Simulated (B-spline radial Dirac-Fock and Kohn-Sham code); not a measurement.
## Scattering functions of Ho²²⁺

System: Ho²²⁺ in the configuration [Kr] 4d9.

These are calculated numbers from a radial atomic solver; the model is Dirac-Fock orbitals of the configuration average with a finite nucleus. f₀ is the Fourier transform of the spherical electron density, S the Waller-Hartree incoherent function, and s = sin θ/λ.

```csv
s (Å⁻¹),f₀,S
0,45.000,0.000
0.09,44.628,0.311
0.11,44.446,0.461
0.14,44.108,0.739
0.17,43.696,1.075
0.22,42.852,1.752
0.27,41.831,2.553
0.33,40.406,3.639
0.41,38.244,5.222
0.5,35.589,7.082
0.62,31.942,9.538
0.77,27.645,12.431
0.95,23.348,15.603
1.18,19.427,19.222
1.45,16.495,22.798
1.8,13.867,26.342
2.22,11.128,29.442
2.75,8.242,32.372
3.4,6.078,35.066
4.2,4.850,37.491
5.19,3.971,39.604
6.41,3.013,41.302
7.93,2.112,42.523
```

f₀ starts at the number of electrons, 45, and has fallen to half at s ≈ 1.00 Å⁻¹. The sum of ⟨r²⟩ over the electrons is 6.278 bohr².
